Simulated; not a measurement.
Species: At6+. Configuration: [Xe] 4f14 5d10 6s1. Method: scalar-relativistic Kohn-Sham, PBE, spin-polarised, spherical densities, finite nucleus; open shells are filled with parallel spins first (spin-orbit coupling, left out, can overturn this in heavy ions); Fermi nuclear charge, rms radius 5.5391 fm; computed with a radial shooting solver on a logarithmic mesh with Libxc functionals.

X-ray form factor f0, the Fourier transform of the density (f0(0) = 79):

| sin(theta)/lambda (1/angstrom) | f0 (electrons) |
|---|---|
| 0.05 | 78.447 |
| 0.1 | 76.850 |
| 0.15 | 74.382 |
| 0.2 | 71.282 |
| 0.25 | 67.808 |
| 0.3 | 64.187 |
| 0.4 | 57.164 |
| 0.5 | 50.998 |
| 0.6 | 45.843 |
| 0.8 | 37.906 |
| 1 | 31.850 |
| 1.25 | 25.789 |
| 1.5 | 21.194 |
| 2 | 15.835 |

Timing: the calculation behind this took 17 s on one thread (processor not recorded).
